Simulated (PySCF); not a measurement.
C8H10OSe.
Numbering: `[CH3:1][O:2][c:3]1[cH:4][cH:5][c:6]([Se:7][CH3:8])[cH:9][cH:10]1` (hydrogens: H11, H12, H13 on C1; H14 on C4; H15 on C5; H16, H17, H18 on C8; H19 on C9; H20 on C10)

Computed by this run: PySCF 2.14.0, PBE0-D3(BJ)/def2-SVP geometry optimisation, gas phase; density fitting, grid level 1; the optimiser is geomeTRIC in internal coordinates, started from a GFN2-xTB structure with every atom displaced at random (about 0.01 Å).

Step 3: E = -75820.2733 eV
```
atom  x, y, z in Å  |  force x, y, z in eV/Å
C1     -3.7377    0.3682   -0.5498   -0.059   0.153  -0.164
O2     -2.6199   -0.2011   -1.1675   -0.178   0.104   0.222
C3     -1.4114   -0.0494   -0.5861    0.006   0.031  -0.305
C4     -0.3566   -0.6772   -1.2570    0.089   0.027   0.466
C5      0.9214   -0.6027   -0.7241    0.365  -0.135  -0.178
C6      1.2036    0.1280    0.4369   -0.113   0.046   0.064
Se7     2.9357    0.2905    1.2244   -0.039  -0.042  -0.076
C8      4.0245   -0.5098   -0.1634   -0.104   0.013  -0.034
C9      0.1452    0.7773    1.0789    0.032  -0.091  -0.209
C10    -1.1520    0.6873    0.5777   -0.159  -0.067  -0.056
H11    -3.6792    1.4739   -0.5195    0.026  -0.079   0.000
H12    -4.6075    0.0825   -1.1563   -0.006   0.012   0.034
H13    -3.8824   -0.0016    0.4772    0.011  -0.070   0.100
H14    -0.5691   -1.2516   -2.1622    0.017   0.063   0.054
H15     1.7167   -1.1410   -1.2383    0.112   0.001  -0.051
H16     3.8098   -1.5811   -0.2700   -0.006  -0.023  -0.007
H17     3.8807    0.0078   -1.1219   -0.011   0.001   0.010
H18     5.0659   -0.3870    0.1554    0.069   0.017   0.047
H19     0.3283    1.3732    1.9743   -0.004   0.031   0.085
H20    -1.9550    1.2018    1.1051   -0.046   0.011  -0.001
```

Step 4: E = -75820.2888 eV
```
atom  x, y, z in Å  |  force x, y, z in eV/Å
C1     -3.7370    0.3791   -0.5377   -0.020   0.064  -0.075
O2     -2.6309   -0.1991   -1.1683   -0.027  -0.020   0.056
C3     -1.4148   -0.0573   -0.5992    0.020   0.109  -0.125
C4     -0.3469   -0.6827   -1.2538   -0.050  -0.112   0.155
C5      0.9380   -0.6130   -0.7328    0.086  -0.012  -0.062
C6      1.2029    0.1220    0.4288   -0.054   0.015   0.037
Se7     2.9270    0.2931    1.2257   -0.018  -0.019  -0.029
C8      4.0211   -0.5042   -0.1573   -0.032   0.003  -0.016
C9      0.1365    0.7662    1.0610    0.016   0.040  -0.012
C10    -1.1623    0.6800    0.5634    0.001  -0.062  -0.012
H11    -3.6657    1.4822   -0.5057    0.014  -0.025   0.005
H12    -4.6181    0.1033   -1.1317    0.003  -0.001   0.012
H13    -3.8695    0.0058    0.4921   -0.002  -0.032   0.034
H14    -0.5566   -1.2569   -2.1588    0.004   0.026   0.002
H15     1.7367   -1.1487   -1.2474    0.030   0.023  -0.032
H16     3.8110   -1.5768   -0.2645    0.001  -0.008  -0.003
H17     3.8784    0.0131   -1.1160   -0.004   0.001   0.005
H18     5.0617   -0.3762    0.1675    0.023   0.003   0.016
H19     0.3161    1.3628    1.9585    0.001   0.006   0.047
H20    -1.9665    1.1953    1.0897    0.008   0.000  -0.003
```

Step 5: E = -75820.2902 eV
```
atom  x, y, z in Å  |  force x, y, z in eV/Å
C1     -3.7332    0.3817   -0.5457    0.014  -0.006   0.008
O2     -2.6252   -0.2003   -1.1697    0.005  -0.019   0.020
C3     -1.4095   -0.0581   -0.5987    0.024   0.019   0.017
C4     -0.3411   -0.6988   -1.2349    0.037  -0.013  -0.022
C5      0.9474   -0.6099   -0.7231   -0.095   0.018   0.008
C6      1.1992    0.1290    0.4400    0.094  -0.014   0.007
Se7     2.9278    0.2906    1.2239    0.028   0.022   0.035
C8      4.0073   -0.5060   -0.1702    0.021   0.004   0.009
C9      0.1341    0.7727    1.0753    0.013  -0.077  -0.113
C10    -1.1590    0.6790    0.5641   -0.081   0.052   0.061
H11    -3.6552    1.4830   -0.5087    0.002   0.007   0.007
H12    -4.6118    0.1107   -1.1448   -0.001   0.002  -0.003
H13    -3.8728    0.0022    0.4829   -0.003   0.006  -0.014
H14    -0.5463   -1.2727   -2.1405   -0.004  -0.002  -0.009
H15     1.7541   -1.1297   -1.2431   -0.022   0.012   0.015
H16     3.7941   -1.5779   -0.2812    0.001   0.002   0.001
H17     3.8594    0.0166   -1.1251    0.002   0.001  -0.001
H18     5.0513   -0.3819    0.1490   -0.012  -0.003  -0.001
H19     0.3069    1.3625    1.9806   -0.004  -0.019  -0.029
H20    -1.9663    1.1954    1.0838   -0.018   0.007   0.003
```

Task: Estimate the geometry and energy of step 6. (The exact step hangs on the optimiser's Hessian estimate; all steps are aligned on step 5, rigid shifts and turns removed.)

Result: E = -75820.2917 eV, largest force 0.063 eV/Å
```
atom  x, y, z in Å  |  force x, y, z in eV/Å
C1     -3.7388    0.3878   -0.5436    0.012  -0.002   0.008
O2     -2.6339   -0.2025   -1.1648   -0.003  -0.013   0.010
C3     -1.4171   -0.0601   -0.5967   -0.019  -0.014   0.016
C4     -0.3526   -0.7062   -1.2346    0.038   0.018  -0.048
C5      0.9399   -0.6179   -0.7332   -0.015   0.000   0.022
C6      1.2026    0.1195    0.4284   -0.020   0.006  -0.008
Se7     2.9271    0.2928    1.2226   -0.011  -0.001  -0.008
C8      4.0242   -0.4982   -0.1609   -0.002  -0.002  -0.003
C9      0.1359    0.7616    1.0623    0.006   0.023   0.045
C10    -1.1636    0.6771    0.5653    0.025  -0.016  -0.024
H11    -3.6534    1.4888   -0.5080    0.001   0.003   0.004
H12    -4.6183    0.1212   -1.1434   -0.002   0.005  -0.003
H13    -3.8827    0.0111    0.4853   -0.002   0.004  -0.007
H14    -0.5638   -1.2790   -2.1397   -0.003  -0.003  -0.002
H15     1.7417   -1.1369   -1.2606    0.003  -0.008   0.004
H16     3.8190   -1.5716   -0.2727   -0.004   0.001  -0.001
H17     3.8820    0.0226   -1.1176    0.001  -0.001  -0.002
H18     5.0642   -0.3675    0.1680   -0.007  -0.001  -0.001
H19     0.3144    1.3491    1.9675    0.000   0.001  -0.005
H20    -1.9658    1.1963    1.0902    0.001   0.001   0.002
```

The energy changes by -0.0015 eV. The first-order estimate −F·Δx gives -0.0041 eV and the mean of the old and new forces, exact on a quadratic surface, -0.0013 eV. The step makes an angle of 77° with the force vector and moves no atom by more than 0.027 Å.

The cost below is that of the whole optimisation. On one thread, Arm Neoverse V1 (aarch64), no GPU, shared host with 32 logical CPUs at a one-minute load of 30, this took 4.4 min wall and 1.2 GiB of memory at its peak.
